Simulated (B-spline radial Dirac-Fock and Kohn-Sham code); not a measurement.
## Run log: Db

ΔSCF core binding energies without Breit or QED terms, calculated with an atomic code on a B-spline grid. Keys: rel is the Hamiltonian (dirac, or spin-free x2c and nr, where L3 and M5 stand for the whole 2p and 3d shells), method is hf or an exchange,correlation pair (spin-unpolarised, also for the hole states), nuc the nuclear model, radius_factor scales its radius, rmax is the box in bohr, h the logarithmic mesh step, order the B-spline order, points the quadrature points per cell, c_factor scales the speed of light, and damp, ndamp, maxit and tol steer the iteration. The run stops when the commutator error falls below 10·tol·max(1, Z/10), or the numerical noise floor, and the energy has settled to about 1e-8 Ha; the virial ratio is −V/T.

Input (task.json):

```json
{"items": [{"Z": 105, "q": 0, "cfg": [[1, 0, 2], [2, 0, 2], [2, 1, 6], [3, 0, 2], [3, 1, 6], [3, 2, 10], [4, 0, 2], [4, 1, 6], [4, 2, 10], [4, 3, 14], [5, 0, 2], [5, 1, 6], [5, 2, 10], [5, 3, 14], [6, 0, 2], [6, 1, 6], [6, 2, 3], [7, 0, 2]], "A": 268, "rrms": 5.9599, "do": "settings", "holes": ["K", "L3", "M5"],
  "settings": [{"rel": "dirac", "method": "hf", "nuc": "fermi", "radius_factor": 2.0, "rmax": 45.0, "h": 0.3, "order": 8, "points": 10, "c_factor": 1.0, "maxit": 60, "damp": 0.5, "ndamp": 3, "tol": 1e-08}]}]}
```

Command: `python xray2_run.py task.json out`

Ground-state iterations:

```
iter   energy (Ha)        error
   1   -39592.95760986  6.49e+00
   2   -39596.48377326  4.38e-01
   3   -39597.97414444  1.28e-01
   4   -39598.00586691  5.71e-02
   5   -39598.00853524  1.07e-02
   6   -39598.00880816  2.30e-03
   7   -39598.00884307  7.68e-04
   8   -39598.00885298  4.85e-05
   9   -39598.00885311  3.45e-05
  10   -39598.00885314  4.79e-06
  11   -39598.00885314  1.28e-06
  12   -39598.00885314  1.38e-07
```

The ground state converged in 12 iterations, with total energy -39598.00885 Ha, virial ratio 1.75838 and highest orbital energy -6.14 eV. ΔSCF binding energies: K (1s) 160902.7 eV, L3 (2p3/2) 23493.8 eV, M5 (3d5/2) 5170.7 eV.
